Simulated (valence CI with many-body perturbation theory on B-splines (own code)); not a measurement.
Values are calculated unless marked as measured or tabulated.
## Rf63+: magnetic and hyperfine properties of the levels

Method: valence CI with perturbative core correlation (CI+MBPT): five valence electrons over a frozen Dirac-Fock core [Kr], radial functions for each j: 7 s, 7 p, 8 d, 6 f, 4 g, 1 h, with the one-electron correlation potential Σ1, the two-electron term Σ2, the three-electron term Σ3, Breit, model QED; selected CI, second order for the rest (own B-spline code, finite nucleus).

No measured spectrum was set against this ion. As an estimate, large intervals hold to a few tenths of a per cent, small ones and those within an open d or f shell to about a per cent. The list stops below the first excitations out of the core. Only levels of the ground parity were solved; by the run's estimate the other parity begins above the list, which can be wrong where configurations are misplaced.

A/g_I is the dipole constant over the nuclear g factor μ/I (μ in nuclear magnetons, uniformly magnetised nucleus), B/Q the quadrupole constant per barn. Both hold the static response of the core; the bare values leave it out. Large factors of s and p1/2 electrons are usually good to 5 to 10 %; those of open d and f shells near neutrality can be off by tens of per cent, and small factors of p3/2, d and f electrons come from cancelling terms and can be off by a factor of two or in sign, in half-filled shells by more. B is blank for J = 1/2, where it vanishes, and for nearly pure S terms. Energies count from the lowest level.

Levels are named by their leading jj configuration (3d3/2^4 stands for four electrons in 3d with j = 3/2), which in mixed levels can hold well under half, so a name can repeat and another be missing. Letters in brackets count levels of one name in rising energy.

| Level | E (eV) | g | A/g_I (MHz) | A/g_I bare | B/Q (MHz/b) | B/Q bare |
| --- | --- | --- | --- | --- | --- | --- |
| (4d3/2^4 4d5/2) J=5/2 | 0.00 | 1.220 | 36900 | 39000 | 84000 | 80400 |
| (4d3/2^3 4d5/2^2) J=5/2 [a] | 99.24 | 1.313 | 18500 | 21400 | 24700 | 23400 |
| (4d3/2^3 4d5/2^2) J=7/2 [a] | 106.24 | 1.169 | 41500 | 43100 | 98200 | 94800 |
| (4d3/2^3 4d5/2^2) J=3/2 [a] | 107.47 | 1.105 | 58100 | 59300 | 74600 | 72000 |
| (4d3/2^3 4d5/2^2) J=11/2 | 107.61 | 1.087 | 57700 | 58700 | -17100 | -17600 |
| (4d3/2^3 4d5/2^2) J=9/2 | 110.95 | 1.125 | 50500 | 51700 | 93900 | 90500 |
| (4d3/2^3 4d5/2^2) J=5/2 [b] | 113.49 | 1.117 | 52400 | 53600 | -10000 | -9530 |
| (4d3/2^3 4d5/2^2) J=7/2 [b] | 115.89 | 1.052 | 64500 | 65200 | -111000 | -107000 |
| (4d3/2^3 4d5/2^2) J=1/2 | 116.68 | 1.687 | -38600 | -32300 |  |  |
| (4d3/2^3 4d5/2^2) J=3/2 [b] | 128.08 | 0.811 | 105000 | 103000 | -107000 | -103000 |
| (4d3/2^2 4d5/2^3) J=5/2 [a] | 204.55 | 1.346 | 8940 | 11900 | 2560 | 2500 |
| (4d3/2^2 4d5/2^3) J=7/2 [a] | 210.48 | 1.208 | 35100 | 37000 | -1450 | -1420 |
| (4d3/2^2 4d5/2^3) J=11/2 | 211.20 | 1.093 | 55500 | 56500 | 631 | 646 |
| (4d3/2^2 4d5/2^3) J=9/2 [a] | 212.19 | 1.141 | 47000 | 48400 | -4050 | -3930 |
| (4d3/2^2 4d5/2^3) J=13/2 | 214.85 | 1.066 | 60600 | 61400 | -18.8 | 15.0 |
| (4d3/2^2 4d5/2^3) J=1/2 | 214.99 | 0.400 | 182000 | 177000 |  |  |
| (4d3/2^2 4d5/2^3) J=3/2 [a] | 216.19 | 1.154 | 45300 | 46800 | 23.5 | -37.9 |
| (4d3/2^2 4d5/2^3) J=5/2 [b] | 216.63 | 1.018 | 69100 | 69500 | -4110 | -3910 |
| (4d3/2^2 4d5/2^3) J=9/2 [b] | 220.39 | 1.100 | 54500 | 55500 | 858 | 835 |
| (4d3/2^2 4d5/2^3) J=7/2 [b] | 221.73 | 0.981 | 76000 | 76000 | -2380 | -2290 |
| (4d3/2^2 4d5/2^3) J=3/2 [b] | 222.64 | 0.866 | 96300 | 95400 | 4680 | 4620 |
| (4d3/2^2 4d5/2^3) J=5/2 [c] | 222.73 | 1.051 | 63100 | 63800 | 3060 | 2880 |

Run time: the calculation behind this took 2.4 min of wall time on one thread of Intel Xeon 6975P-C (Granite Rapids). The host was shared with other jobs.
